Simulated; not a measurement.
Reactions of C3H5BO4, SMILES `O[B-]1(O)OC=CC=[O+]1`.

Program: an electronic-structure code. Geometries: PBE0-D4/def2-TZVP. ΔE: electronic, gas phase. CCSD(T)/CBS is the MP2 limit (def2-TZVPP, def2-QZVPP) plus CCSD(T) − MP2 in def2-TZVPP, frozen cores. This one scheme is used for every species. Functionals use def2-TZVPP. For Ga outer-core shells are correlated without core-valence functions, which leaves a few kJ/mol of doubt a bond. Scalar relativity is left out up to krypton. Each species was taken in one conformer, which may not be the lowest.

| reaction | CCSD(T)/CBS(def2) (kJ/mol) |
| --- | --- |
| `O[B-]1(O)OC=CC=[O+]1` + `[CH3][Al]([CH3])[O]B(O)O` → `OB(O)OB(O)O` + `[CH3][Al-]1([CH3])[O]C=CC=[O+]1` | -135 |
| `O[B-]1(O)OC=CC=[O+]1` + `[OH][Ga]([Cl])[Cl]` → `[Cl][Ga-]1([Cl])[O]C=CC=[O+]1` + `OB(O)O` | -147 |
| `O[B-]1(O)OC=CC=[O+]1` + `CC(N)O` → `CC(O)NC=O` + `C=COB(O)O` | -25 |
| `O[B-]1(O)OC=CC=[O+]1` + `OB(O)O` → `OB(O)OB(O)O` + `O=C/C=C\O` | -27 |
| `O[B-]1(O)OC=CC=[O+]1` + `[CH3][Al]([CH3])[CH2]O` → `OCB(O)O` + `[CH3][Al-]1([CH3])[O]C=CC=[O+]1` | ? |

Problem. Fill in the missing values. (Best estimate.)

Solution. The calculation gave: `O[B-]1(O)OC=CC=[O+]1` + `[CH3][Al]([CH3])[CH2]O` → `OCB(O)O` + `[CH3][Al-]1([CH3])[O]C=CC=[O+]1`: -212.9 kJ/mol.

Largest T1 diagnostic: 0.018, for `O=C/C=C\O`.

Wall-clock times of runs on species here: PBE0-D4/def2-TZVP vibrational analysis (7 runs), 84 s to 4.5 min each. They ran on 2 to 4 threads of various Arm Neoverse and Intel Xeon processors (where recorded), plus one NVIDIA H100 GPU for one of the runs. Some shared hosts and GPUs; development build.
